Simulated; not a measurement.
Program: an electronic-structure code.

The input (input.yaml):

```yaml
crystal:
  periodic: [false, false, false]
  atoms:
    - { symbol: Ta, position_ang: [-0.010595, -0.166021, -0.033824] }
    - { symbol: O, position_ang: [1.844968, -0.067313, -0.213893] }
    - { symbol: H, position_ang: [2.599416, -0.402324, 0.336198] }
    - { symbol: O, position_ang: [0.082053, -0.380868, 1.868624] }
    - { symbol: H, position_ang: [-0.348836, -0.339048, 2.729582] }
    - { symbol: F, position_ang: [-0.206166, 0.121319, -1.890526] }
    - { symbol: F, position_ang: [-0.868938, 1.513868, 0.242429] }
    - { symbol: Cl, position_ang: [-0.935197, -2.34787, -0.290325] }
basis:
  gaussian: { orbitals: def2-SVP }
hamiltonian:
  xc: pbe
md:
  timestep: 0.5
  n_steps: 25
  ensemble: nve
  temperature: 400.0
  initial_velocities: maxwell_boltzmann
  seed: 504076
  friction: 0.01
  masses: [{ species: H, mass: 3.016 }]
  temperature_schedule: [{ n_steps: 10, end_temperature: 100.0 }]
```

Run as:

```bash
$ dft run input.yaml --threads 2 --pin off --max-ram 3072MiB --backend cpu --events-out ev --progress --plain --runs-dir out
```

**Question.** What happens when this is run?

**Answer.** The input was rejected before any iteration.

```
Error: invalid value for `md.friction`: only applies to ensemble: nvt_langevin or npt_langevin — drop it or switch ensemble
```

Run time: the PBE/def2-SVP dynamics run behind this (8 atoms in its input) lasted 0.02 s of wall time on 2 threads of Intel Xeon 6975P-C (Granite Rapids). The host was shared with other jobs. The program was a development build.
